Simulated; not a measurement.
Species: Cm+. Configuration: [Rn] 5f6 6d1 7s2 (not the ground configuration).

Method: scalar-relativistic Kohn-Sham, r2SCAN, spin-unpolarised, spherical densities, finite nucleus; meta-GGA in the generalised Kohn-Sham scheme; Fermi nuclear charge, rms radius 5.8153 fm; computed with a radial shooting solver on a logarithmic mesh with Libxc functionals.

Energy parts (Ry):
total: -62404.8601
kinetic: 74681.6483
electron-nucleus: -159036.3363
Hartree: 22968.5123
exchange-correlation: -1018.6844

Orbitals (lengths in bohr, moments of r in powers of bohr; <r^-3> diverges for s and p1/2; r(90%) holds 90 % of the orbital's charge):
orbital	occ.	eigenvalue (Ry)	<r>	r(90%)	<r^4>	<r^-3>
1s	2	-9470.806	0.01280	0.0238	1.558e-07	-
2s	2	-1804.169	0.05370	0.0841	0.00002087	-
2p	6	-1476.335	0.05065	0.0830	0.00001987	57070
3s	2	-463.9240	0.1386	0.204	0.0007329	-
3p	6	-373.5410	0.1438	0.215	0.0009045	14110
3d	10	-299.8585	0.1312	0.203	0.0007041	1501
4s	2	-122.7619	0.2988	0.427	0.01446	-
4p	6	-93.19178	0.3233	0.466	0.02047	3796
4d	10	-65.01134	0.3349	0.494	0.02546	371.8
4f	14	-35.85088	0.3276	0.504	0.02744	84.43
5s	2	-28.82769	0.6149	0.866	0.2490	-
5p	6	-19.51494	0.6925	0.983	0.4111	934.0
5d	10	-10.03917	0.8024	1.16	0.8020	76.87
5f	6	-1.37336	1.170	1.85	5.583	9.177
6s	2	-5.04515	1.335	1.89	5.665	-
6p	6	-2.73885	1.640	2.36	13.64	157.6
6d	1	-0.72295	2.571	3.93	101.4	6.390
7s	2	-0.82633	3.392	4.86	240.2	-

The highest occupied level is 6d at -9.836 eV. The density falls to 0.001 e/bohr^3 at r = 4.84 bohr. The electron density at the nucleus is 9.647e+06 e/bohr^3 (large components only). Summed over all electrons, <r^2> = 81.17 bohr^2, which gives a Langevin (diamagnetic) susceptibility term of -64.3 x 10^-6 cm^3/mol.

Time and hardware: the run behind this took 0.2 s on one thread (processor not recorded).
